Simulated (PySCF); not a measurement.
C2H2F3O2, charge +1, singlet, at a GFN2-xTB geometry.

Here is a job for PySCF.
```python
from pyscf import gto, scf, dft

mol = gto.Mole()
mol.atom = '''
    O     1.60853260   -0.88459897    0.02028416
    C     0.90805593    0.14957858   -0.08119017
    O     1.25456321    1.33780754   -0.27055162
    C    -0.66666345   -0.09815298    0.05643252
    F    -1.30533713    1.03736901   -0.08535804
    F    -0.89868137   -0.60744521    1.24860373
    F    -1.03378219   -0.94934942   -0.87846494
    H     2.59287415   -0.88028630   -0.04247575
    H     2.19421086    1.62089485   -0.36986561
'''
mol.basis = 'sto-3g'
mol.charge = 1
mol.verbose = 4
mol.build()

mf = dft.RKS(mol)
mf.xc = 'wb97x'
mf.kernel()
```

### Question
Give the nuclear repulsion energy at the level WB97X/STO-3G in PySCF.

### Answer
349.8845 Eh

### Question
Give the Mulliken (on the basis functions themselves) charges in atom order at the level WB97X/STO-3G.

### Answer
O1 -0.16, C2 0.36, O3 -0.15, C4 0.41, F5 -0.05, F6 -0.05, F7 -0.05, H8 0.35, H9 0.35

### Question
Estimate the HOMO energy that WB97X/STO-3G returns for this input.

### Answer
-14.82 eV

### Question
Give the number of basis functions at the level WB97X/STO-3G.

### Answer
37

### Question
Predict the total energy from WB97X/STO-3G.

### Answer
-519.6611 Eh
